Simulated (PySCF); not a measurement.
A series of related molecules.

All values: PBE0/pcSseg-1 (PySCF) at GFN2-xTB geometries, gas phase, one conformer each.

Problem. Rank by HOMO–LUMO gap, lowest first.
A. `C=C1[SiH2]N(C)C[C@H]1C=O`
B. `C=C1[SiH2]N(C)C[C@@H]1CN`
C. `NC(=O)[C@@H]1CN(C)[SiH2]C1=C`
D. `FC([C@@H]1C([SiH2]N(C)C1)=C)F`

Solution. A (5.47 eV), B (5.88 eV), D (6.01 eV), C (6.26 eV).

Problem. Rank by HOMO energy, lowest first.
A. `[SiH2]1N(C[C@H](C1=C)C(=O)N)C`
B. `C#C[C@@H]1CN(C)[SiH2]C1=C`
C. `C=C1[SiH2]N(C)C[C@H]1C=O`
D. `C=C1[SiH2]N(C)C[C@@H]1CN`

Solution. A (-6.76 eV), C (-6.52 eV), B (-6.38 eV), D (-6.13 eV).

All values together:

```json
{"SMILES": "C=C1CCN(C)[SiH2]1", "change": "parent", "formula": "C5H11NSi", "μ (D)": "0.81", "HOMO (eV)": "-6.20", "LUMO (eV)": "-0.13", "lowest IAO charge (e)": "-0.511 (N)", "highest IAO charge (e)": "+0.868 (Si)", "lowest Hirshfeld charge (e)": "-0.175 (N)", "highest Hirshfeld charge (e)": "+0.356 (Si)"}
{"SMILES": "C=C1[SiH2]N(C)C[C@H]1C(N)=O", "change": "H on C replaced by CONH2", "formula": "C6H12N2OSi", "μ (D)": "3.97", "HOMO (eV)": "-6.76", "LUMO (eV)": "-0.51", "lowest IAO charge (e)": "-0.513 (N)", "highest IAO charge (e)": "+0.855 (Si)", "lowest Hirshfeld charge (e)": "-0.306 (O)", "highest Hirshfeld charge (e)": "+0.359 (Si)"}
{"SMILES": "C=C1[SiH2]N(C)C[C@@H]1CF", "change": "H on C replaced by CH2F", "formula": "C6H12FNSi", "μ (D)": "1.33", "HOMO (eV)": "-6.36", "LUMO (eV)": "-0.45", "lowest IAO charge (e)": "-0.512 (N)", "highest IAO charge (e)": "+0.865 (Si)", "lowest Hirshfeld charge (e)": "-0.173 (N)", "highest Hirshfeld charge (e)": "+0.357 (Si)"}
{"SMILES": "C#C[C@@H]1CN(C)[SiH2]C1=C", "change": "H on C replaced by ethynyl", "formula": "C7H11NSi", "μ (D)": "0.66", "HOMO (eV)": "-6.38", "LUMO (eV)": "-0.30", "lowest IAO charge (e)": "-0.511 (N)", "highest IAO charge (e)": "+0.874 (Si)", "lowest Hirshfeld charge (e)": "-0.175 (N)", "highest Hirshfeld charge (e)": "+0.360 (Si)"}
{"SMILES": "C=C1[SiH2]N(C)C[C@@H]1CN", "change": "H on C replaced by CH2NH2", "formula": "C6H14N2Si", "μ (D)": "1.00", "HOMO (eV)": "-6.13", "LUMO (eV)": "-0.25", "lowest IAO charge (e)": "-0.583 (N)", "highest IAO charge (e)": "+0.861 (Si)", "lowest Hirshfeld charge (e)": "-0.247 (N)", "highest Hirshfeld charge (e)": "+0.355 (Si)"}
{"SMILES": "C=C1[SiH2]N(C)C[C@@H]1C(F)F", "change": "H on C replaced by CHF2", "formula": "C6H11F2NSi", "μ (D)": "2.32", "HOMO (eV)": "-6.52", "LUMO (eV)": "-0.51", "lowest IAO charge (e)": "-0.515 (N)", "highest IAO charge (e)": "+0.863 (Si)", "lowest Hirshfeld charge (e)": "-0.174 (N)", "highest Hirshfeld charge (e)": "+0.358 (Si)"}
{"SMILES": "C=C1[SiH2]N(C)C[C@H]1C=O", "change": "H on C replaced by CHO", "formula": "C6H11NOSi", "μ (D)": "3.11", "HOMO (eV)": "-6.52", "LUMO (eV)": "-1.05", "lowest IAO charge (e)": "-0.510 (N)", "highest IAO charge (e)": "+0.867 (Si)", "lowest Hirshfeld charge (e)": "-0.232 (O)", "highest Hirshfeld charge (e)": "+0.359 (Si)"}
```

Conformers: `[CH2:1]=[C:2]1[CH2:3][CH2:4][N:5]([CH3:6])[SiH2:7]1` with C1–C2–C3–C4 -154°, C2–C3–C4–N5 -34°, C3–C4–N5–C6 -170°, C4–N5–Si7–C2 -13°; `[CH2:1]=[C:2]1[SiH2:3][N:4]([CH3:5])[CH2:6][C@H:7]1[C:8]([NH2:9])=[O:10]` with C6–C7–C8–N9 43°, C7–C8–N9–H 1° and 177°, C1–C2–Si3–N4 -178°, C2–Si3–N4–C5 169°, Si3–N4–C6–C7 -33°, N4–C6–C7–C8 -86°; `[CH2:1]=[C:2]1[SiH2:3][N:4]([CH3:5])[CH2:6][C@@H:7]1[CH2:8][F:9]` with C6–C7–C8–F9 66°, C1–C2–Si3–N4 174°, C2–Si3–N4–C5 -174°, Si3–N4–C6–C7 31°, N4–C6–C7–C8 84°; `[CH:1]#[C:2][C@@H:3]1[CH2:4][N:5]([CH3:6])[SiH2:7][C:8]1=[CH2:9]` with C2–C3–C4–N5 -158°, C3–C4–N5–C6 -170°, C4–N5–Si7–C8 -16°, N5–Si7–C8–C9 175°; `[CH2:1]=[C:2]1[SiH2:3][N:4]([CH3:5])[CH2:6][C@@H:7]1[CH2:8][NH2:9]` with C6–C7–C8–N9 174°, C7–C8–N9–H 56° and 175°, C1–C2–Si3–N4 166°, C2–Si3–N4–C5 -169°, Si3–N4–C6–C7 29°, N4–C6–C7–C8 82°; `[CH2:1]=[C:2]1[SiH2:3][N:4]([CH3:5])[CH2:6][C@@H:7]1[CH:8]([F:9])[F:10]` with C6–C7–C8–F9 63°, C1–C2–Si3–N4 169°, C2–Si3–N4–C5 -171°, Si3–N4–C6–C7 30°, N4–C6–C7–C8 82°; `[CH2:1]=[C:2]1[SiH2:3][N:4]([CH3:5])[CH2:6][C@H:7]1[CH:8]=[O:9]` with C6–C7–C8–O9 -140°, C1–C2–Si3–N4 -176°, C2–Si3–N4–C5 173°, Si3–N4–C6–C7 -28°, N4–C6–C7–C8 -82°.

Problem. Give the shifts from the parent, `C=C1CCN(C)[SiH2]1`.

Solution. 
| SMILES | change in μ (D) | change in HOMO (eV) | change in LUMO (eV) |
| --- | --- | --- | --- |
| C=C1[SiH2]N(C)C[C@H]1C(N)=O | +3.16 | -0.56 | -0.38 |
| C=C1[SiH2]N(C)C[C@@H]1CF | +0.52 | -0.16 | -0.32 |
| C#C[C@@H]1CN(C)[SiH2]C1=C | -0.15 | -0.18 | -0.17 |
| C=C1[SiH2]N(C)C[C@@H]1CN | +0.19 | +0.07 | -0.12 |
| C=C1[SiH2]N(C)C[C@@H]1C(F)F | +1.51 | -0.32 | -0.38 |
| C=C1[SiH2]N(C)C[C@H]1C=O | +2.30 | -0.32 | -0.92 |

Cost: 7 timed runs behind this (PBE0/pcSseg-1 NMR shielding; inputs of 18 to 23 atoms) took 43 s to 1.8 min of wall time each (median 81 s), on one thread of Arm Neoverse N1. The hosts were shared with other jobs, which can slow a run.
